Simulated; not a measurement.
PBE against B3LYP (VWN5) for C2H3FSi, multiplicity 1. Each level is taken at its own relaxed geometries (where no basis is named, def2-TZVP; DFT functionals carry a dispersion term only where D3 is named).

The structure compared is the lowest at B3LYP (VWN5) among those that both levels reach and that pass the checks made (modes over 15 cm⁻¹, clear bonding, no singlet with degenerate open orbitals and, where defined, T1 under 0.022 for singlets or 0.03 for open shells and <S²> within 0.1 of the pure value). Its geometry at B3LYP (VWN5):

```xyz
7

C      0.7270    -0.7101     0.5881
C     -0.2438     0.1283     0.2033
F     -1.5583     1.6209    -1.6094
Si    -0.2672     0.6297    -1.6089
H      1.4641    -1.0812    -0.1217
H      0.8418    -1.0666     1.6076
H     -0.9635     0.4790     0.9410
```
Charge 0, spin multiplicity 1.

```csv
quantity,PBE,B3LYP (VWN5),PBE − B3LYP (VWN5)
"FC#C[SiH3] (C3v) above lost C–Si; formed C–C (bonds: 1 C–C, 3 C–H, 1 C–Si, 1 F–Si) (Cs) (kcal/mol)",55.2,56.6,-1.4
"C[Si]#CF (Cs) above lost C–Si; formed C–C (bonds: 1 C–C, 3 C–H, 1 C–Si, 1 F–Si) (Cs) (kcal/mol)",78.2,88.5,-10.3
"FC=C=[SiH2] (Cs) above lost C–Si; formed C–C (bonds: 1 C–C, 3 C–H, 1 C–Si, 1 F–Si) (Cs) (kcal/mol)",57.7,62.3,-4.6
"C=C(F)[SiH] (Cs) above lost C–Si; formed C–C (bonds: 1 C–C, 3 C–H, 1 C–Si, 1 F–Si) (Cs) (kcal/mol)",54.4,57.3,-2.9
mean C–C bond (Å),1.347,1.339,+0.008
mean C–H bond (Å),1.096,1.088,+0.009
mean C–Si bond (Å),1.887,1.880,+0.006
mean F–Si bond (Å),1.642,1.628,+0.014
highest mode (cm⁻¹),3103,3172,-68
harmonic zero-point energy (kcal/mol),26.84,27.67,-0.83
```

From some starts the two end differently, for example:
- FCC#[SiH]: PBE gives same bonds (C1 minimum); B3LYP (VWN5) gives lost Si–H; formed C–H (bonds: 1 C–C, 1 C–F, 3 C–H, 1 C–Si) (C1 minimum, +57.8 kcal/mol above the structure compared).

Energy differences are electronic, without zero-point terms. The ab initio and DFT runs are restricted. Only some starts were tried; other isomers or loose complexes may lie lower. Modes are matched by rank, not by symmetry. 

B3LYP (VWN5) is itself an approximate functional, so these are differences between two approximations. Differences are taken before rounding.
Bonds are judged by distance (1.2 times the sum of covalent radii, 1.32 for bridging hydrogen, 1.5 where pieces are held stiffly; atoms across a flat four-ring of two O, N, S or halogen bridges, and doubly bridged s-block atoms, are not joined).
